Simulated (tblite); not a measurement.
C2H6Al2Cl4, singlet, geometry from GFN2-xTB (such geometries of metal compounds can be far from the true shape); GFN1-xTB run with tblite.

Here is a job for tblite.
```
$ tblite run mol.xyz --method gfn1 --charge 0 --spin 0 --guess eeq --json tblite.json --no-restart

# file mol.xyz
14

Al     1.28354974    -0.00405151    -0.04293520
Al    -1.28327650     0.00430630    -0.05042458
C      0.00687997     1.75758629    -0.39657645
H      0.87197614     2.30426671     0.01970951
H     -0.85705231     2.30989658     0.01466463
H      0.01070645     1.96950739    -1.47152813
Cl     1.90567531    -0.01135752     1.88696771
Cl     2.56716234    -0.00392659    -1.61095405
C     -0.00453054    -1.75539543    -0.40619720
H     -0.87203976    -2.30432603     0.00202799
H      0.85698869    -2.30995590     0.00707288
H     -0.00206167    -1.96144605    -1.48229355
Cl    -1.91668763     0.00108843     1.87581498
Cl    -2.55768920     0.01276038    -1.62590713
```

The log (banner, timings and long lists left out):

```
xTB calculator
 | screened Coulomb repulsion
 | Coulomb electrostatics
 |  * isotropic Klopman-Ohno-Mataga-Nishimoto electrostatics
 |  * onsite third-order electrostatics
 | DFT-D3(BJ) dispersion correction

halogen bonding energy    0.0000000000000E+00 Eh
repulsion energy          1.5515677318302E-01 Eh
dispersion energy        -9.6542320876924E-03 Eh
number of electrons       4.8000000000000E+01 e
integral cutoff           4.0000000000000E+01 bohr

------------------------------------------------------------
  cycle        total energy    energy error   density error
------------------------------------------------------------
      1     -27.32080693608  -2.7466309E+01   4.6697668E-01
      2     -27.32472836776  -3.9214317E-03   2.7859762E-01
      3     -27.32520494560  -4.7657784E-04   1.0031362E-02
      4     -27.32530452305  -9.9577450E-05   4.7059465E-03
      5     -27.32531624216  -1.1719110E-05   4.1465222E-04
      6     -27.32531640984  -1.6767453E-07   9.2732476E-05
      7     -27.32531642079  -1.0953848E-08   4.1803249E-05
      8     -27.32531642112  -3.2501291E-10   1.7752878E-06
------------------------------------------------------------

electronic energy        -2.7470818962213E+01 Eh
total energy             -2.7325316421118E+01 Eh

Post processing:
 | Mayer-Wiberg bond orders

[Info] JSON dump of results written to 'tblite.json'
```
